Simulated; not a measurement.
Trial structure: ZrH, multiplicity 6.

```xyz
2

Zr    -0.0387    -0.0311    -1.0318
H      0.0387     0.0311     1.0318
```
Charge 0, spin multiplicity 6.

### Question
Describe the outcome of relaxing it with B3LYP (VWN5)/def2-TZVP with def2 ECPs, unrestricted.

### Answer
After 13 energy evaluations the energy has fallen by 0.289 eV and it ends as separated Zr + H (closest contact Zr1···H2 6.4 Å). Against the intended bonding: No longer counted as bonds: Zr1–H2 (2.07 → 6.40 Å). The end point (C∞v): no bound minimum reached, the pieces drift apart.

Final geometry:
```xyz
2

Zr    -0.1199    -0.0964    -3.1975
H      0.1199     0.0964     3.1975
```

At this level the state lies 3.11 eV above the end found at multiplicity 4. At the end point <S²> = 8.75. Spin–orbit coupling is left out, which matters for heavy atoms. Which piece holds the spin is not read from the run. Distances between the pieces and their soft modes are only loosely converged. Bonds are judged by distance (1.2 times the sum of covalent radii, 1.32 for bridging hydrogen, 1.5 where pieces are held stiffly; atoms across a flat four-ring of two O, N, S or halogen bridges, and doubly bridged s-block atoms, are not joined).
